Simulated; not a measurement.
Question: The mean radii <r> (bohr) of the occupied orbitals of an atom or ion are listed with their occupations. All-electron calculation, non-relativistic Kohn-Sham, LB94 model potential, spin-polarised, spherical densities, point nucleus. Program: a radial shooting solver on a logarithmic mesh with Libxc functionals.

| orbital | occ. | <r> |
|---|---|---|
| 1s down | 1 | 0.01800 |
| 1s up | 1 | 0.01800 |
| 2s up | 1 | 0.07559 |
| 2s down | 1 | 0.07559 |
| 2p up | 3 | 0.06380 |
| 2p down | 3 | 0.06380 |
| 3s up | 1 | 0.1896 |
| 3s down | 1 | 0.1896 |
| 3p up | 3 | 0.1803 |
| 3p down | 3 | 0.1803 |
| 3d up | 5 | 0.1568 |
| 3d down | 5 | 0.1568 |
| 4s up | 1 | 0.4133 |
| 4s down | 1 | 0.4134 |
| 4p up | 3 | 0.4150 |
| 4p down | 3 | 0.4151 |
| 4d up | 5 | 0.4166 |
| 4d down | 5 | 0.4167 |
| 4f up | 7 | 0.4174 |
| 4f down | 7 | 0.4175 |
| 5s up | 1 | 0.8890 |
| 5s down | 1 | 0.8872 |
| 5p up | 3 | 0.9405 |
| 5p down | 3 | 0.9385 |
| 5d up | 5 | 1.085 |
| 5d down | 3 | 1.083 |

Name the element and its charge. Open shells, if any, are filled with parallel spins first.

Answer: Z = 84, polonium, charge +8: Po8+ in [Xe] 4f14 5d8. The 1s radius gives Z: for a bare nucleus <r> = 1.5/Z, 0.01786 bohr for Z = 84, and screening makes it slightly larger (0.01800 here). The occupations add up to 76, and the charge is Z minus that.

Time and hardware: the calculation behind this took 0.17 s on one thread (processor not recorded).
